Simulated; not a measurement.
One change: `CCCCCCCC#N` becomes `CCCCCCCCCC#N`.

PBE0-D4/def2-TZVP geometries, multiplicity 1. Each molecule was computed in one conformer, which needn't be the lowest.

```
                                          property  `CCCCCCCC#N`
             LUMO energy (ωB97M-V/def2-TZVPP) / eV          2.17
size of the dipole moment (ωB97M-V/def2-TZVPP) / D          4.48
                HOMO energy (PBE0/def2-TZVPP) / eV         -9.05
               LUMO energy (B3LYP/def2-TZVPP) / eV          0.37
              HOMO–LUMO gap (PBE0/def2-TZVPP) / eV          9.73
  size of the dipole moment (B3LYP/def2-TZVPP) / D          4.51
```

Q: What does the change do to each property? (An estimate is asked.)

A: the program gave:
| property | `CCCCCCCCCC#N` | shift |
| --- | --- | --- |
| LUMO energy (ωB97M-V/def2-TZVPP) / eV | 2.06 | -0.11 |
| size of the dipole moment (ωB97M-V/def2-TZVPP) / D | 4.23 | -0.25 |
| HOMO energy (PBE0/def2-TZVPP) / eV | -8.72 | 0.33 |
| LUMO energy (B3LYP/def2-TZVPP) / eV | 0.22 | -0.15 |
| HOMO–LUMO gap (PBE0/def2-TZVPP) / eV | 9.23 | -0.50 |
| size of the dipole moment (B3LYP/def2-TZVPP) / D | 4.24 | -0.27 |

With PBE0 the HOMO rises by 0.33 eV and the LUMO falls by 0.17 eV, so the gap narrows by about 0.50 eV. PBE moves the HOMO by 0.34 eV and ωB97M-V by 0.34 eV. Dipoles are sizes alone; their direction can turn.

B3LYP here is the variant with VWN-RPA as its local correlation; programs differ in this.

Positive LUMOs are unbound, so they and the gaps depend on the basis.

Wall-clock times of runs on species here (24 to 30 atoms): PBE0-D4/def2-TZVPP single point (2 runs), 16 to 19 s each; PBE0-D4/def2-TZVP relaxation (2 runs), 43 to 48 s each. They ran on one NVIDIA H100 GPU, with 4 to 5 threads of AMD EPYC 7R13. The hosts and some GPUs were shared, and the program was a development build.
